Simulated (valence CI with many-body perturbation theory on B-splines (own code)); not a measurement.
**Which ion has this spectrum?**

A relativistic CI+MBPT calculation for an atom or ion with 50 electrons gives these levels (eV):

| J | Parity | E | g |
| --- | --- | --- | --- |
| 4 | even | 0.000 | 0.75 |
| 2 | even | 5.792 | 0.86 |
| 5 | even | 12.502 | 0.93 |
| 4 | even | 16.121 | 0.96 |
| 1 | even | 17.192 | 0.24 |
| 6 | even | 17.211 | 0.98 |
| 0 | even | 17.463 |  |
| 7 | even | 18.457 | 0.99 |
| 3 | even | 18.784 | 0.97 |
| 2 | even | 19.164 | 0.76 |
| 8 | even | 19.251 | 1.01 |
| 3 | even | 19.844 | 1.05 |
| 2 | even | 20.912 | 1.35 |
| 5 | even | 23.116 | 1.07 |

The energies are calculated, and their last digits are not significant.

(1) Which is it?
A. Pu44+
B. Np43+
C. U42+
D. Pa41+

Results:

(1) A. Pu44+, ground level (4f5/2^4) J=4.

Cost: the run behind this took 3.6 min on one thread of Intel Xeon at 2.3 GHz. The host was shared, so the time is rough.
